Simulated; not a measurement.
The numbers below are computed, except where a source is named.
Species: Hf V. Configuration: [Xe] 4f14 (the NIST ground configuration).

Code: a radial shooting solver on a logarithmic mesh with Libxc functionals. Model: Dirac Kohn-Sham, exchange-only LDA, spin-unpolarised, spherical densities, point nucleus.

Energy parts (eV):
| part | energy |
|---|---|
| total | -410308.53 |
| kinetic | 459126.09 |
| electron-nucleus | -1019738.81 |
| Hartree | 158253.14 |
| exchange | -7948.96 |

Orbitals (lengths in bohr, moments of r in powers of bohr; <r^-3> diverges for s and p1/2):
orbital  occ.  eigenvalue (eV)      <r>  <r^-3>      <r^2>       <r^4>  small-component weight
1s1/2       2        -65183.46  0.01900       -  0.0004955   6.635e-07                7.33e-02
2s1/2       2        -11174.02  0.07981       -   0.007590   0.0001004                1.65e-02
2p1/2       2        -10676.71  0.06614       -   0.005436  0.00006075                1.66e-02
2p3/2       4        -9486.124  0.07387   14840   0.006642  0.00008650                1.51e-02
3s1/2       2        -2575.499   0.2084       -    0.04976    0.003744                5.40e-03
3p1/2       2        -2354.673   0.1982       -    0.04576    0.003320                5.35e-03
3p3/2       4        -2099.607   0.2126    3315    0.05244    0.004315                4.91e-03
3d3/2       4        -1724.738   0.1864   571.0    0.04083    0.002959                4.80e-03
3d5/2       6        -1669.062   0.1908   490.2    0.04267    0.003207                4.68e-03
4s1/2       2        -549.5426   0.4685       -     0.2481     0.08969                1.77e-03
4p1/2       2        -459.1266   0.4748       -     0.2570     0.09895                1.68e-03
4p3/2       4        -400.5520   0.5080   760.6     0.2939      0.1294                1.51e-03
4d3/2       4        -251.7376   0.5289   113.7     0.3250      0.1721                1.32e-03
4d5/2       6        -241.0152   0.5406   95.54     0.3393      0.1876                1.27e-03
5s1/2       2        -106.1931    1.126       -      1.423       2.975                3.80e-04
5p1/2       2         -80.1338    1.241       -      1.741       4.587                3.10e-04
5p3/2       4         -71.9153    1.338   105.4      2.020       6.160                2.69e-04
4f5/2       6         -57.2292   0.6647   16.08     0.5653      0.8028                8.48e-04
4f7/2       8         -55.4747   0.6763   15.31     0.5864      0.8702                8.28e-04
5d3/2       0         -38.0304    1.796   8.785      3.696       21.98                1.45e-04
5d5/2       0         -37.2178    1.834   7.349      3.851       23.78                1.40e-04
6s1/2       0         -34.1069    2.601       -      7.532       79.80                8.70e-05
6p1/2       0         -27.4004    2.959       -      9.779       135.6                7.06e-05
6p3/2       0         -25.8094    3.128   21.10      10.92       168.4                6.51e-05
5f5/2       0         -15.3654    3.722  0.4047      15.73       385.5                3.77e-05
5f7/2       0         -15.3224    3.739  0.4064      15.88       391.9                3.80e-05

The highest occupied level is 4f7/2 at -55.475 eV. For comparison, the ionisation energy in NIST's Atomic Spectra Database is 68.37 eV (semi-empirical). In exact Kohn-Sham theory the highest level is minus the ionisation energy, but local and semilocal functionals leave it too shallow, through self-interaction and a potential that decays too fast; potentials with the right tail come closer. Summed over all electrons, <r^2> = 28.89 bohr^2, which gives a Langevin (diamagnetic) susceptibility term of -22.9 x 10^-6 cm^3/mol.

Run time: the calculation behind this needed 0.16 s of wall time on one thread (processor not recorded).
